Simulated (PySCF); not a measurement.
Substituent effects on chemical shifts

Parent skeleton `[CH3:1][SiH:2]1[SiH:3]([Cl:4])[SiH2:5][SiH:6]1[Cl:7]`; one hydrogen on atom 5 is replaced by X. Hydrogens on one atom are averaged.

PySCF 2.14.0 with density-fitted response routines calculation with GIAO PBE0/pcSseg-1 shieldings and GFN2-xTB structure; fast rotation and ring inversion assumed for equivalent nuclei, one conformer, no solvent, relativity neglected.

References, each an isolated molecule treated in the same way: TMS for ¹³C (σ = 186.93 ppm), ²⁹Si (σ = 349.16 ppm), ¹H (σ = 31.72 ppm); ³⁵Cl (σ = 949.78 ppm) vs HCl.

Parent (X = H): C1 -8.3, Si2 -24.2, Si3 7.1, Cl4 -91.3, Si5 -78.4, Si6 7.1, Cl7 -91.3, H(C1) 0.22, H(Si2) 5.11 ppm. Effects are Δδ = δ(X) − δ(H), positive for deshielding.

Question: Give Δδ (ppm) for X = vinyl, PH2, NHCH3, N=CH2, OH, Cl, CH2Cl.

Answer: 
```csv
X,SMILES,C1,Si2,Si3,Cl4,Si5,Si6,Cl7,H(C1),H(Si2)
vinyl,C=C[Si@H]1[Si@@H](Cl)[Si@H](C)[Si@@H]1Cl,+0.3,-6.9,-2.5,-5.0,+50.3,-1.6,-14.4,+0.26,-0.13
PH2,C[Si@H]1[Si@@H](Cl)[Si@H](P)[Si@H]1Cl,+0.1,-8.4,+1.0,+5.9,+23.1,+1.0,+5.9,+0.51,-0.17
NHCH3,CN[Si@@H]1[Si@H](Cl)[Si@@H](C)[Si@@H]1Cl,-0.7,-18.9,-3.6,-17.6,+58.6,-3.6,-17.6,-0.13,-0.30
N=CH2,C=N[Si@@H]1[Si@H](Cl)[Si@@H](C)[Si@@H]1Cl,-0.4,-13.8,-3.0,-11.4,+37.2,-3.0,-11.4,-0.07,-0.18
OH,C[Si@H]1[Si@@H](Cl)[Si@H](O)[Si@@H]1Cl,+0.4,-13.0,-4.1,-21.3,+94.3,-8.1,-11.5,+0.25,-0.12
Cl,C[Si@H]1[Si@@H](Cl)[Si@@H](Cl)[Si@@H]1Cl,+0.2,-10.2,-8.0,+0.4,+86.5,-4.8,-9.2,+0.32,-0.21
CH2Cl,C[Si@H]1[Si@@H](Cl)[Si@@H](CCl)[Si@@H]1Cl,-0.5,-5.1,-6.5,+3.3,+53.6,-4.5,-15.7,+0.35,-0.12
```

Question: Which position responds most, and to which substituents?

Answer: Si5: from +23.1 ppm with PH2 to +94.3 ppm with OH.

Timing: 8 timed runs behind this (PBE0/pcSseg-1 NMR shielding; inputs of 15 to 20 atoms) needed 40 s to 2.7 min of wall time each (median 1.8 min), on one thread of Arm Neoverse N1 or Arm Neoverse V2. The hosts were shared with other jobs.
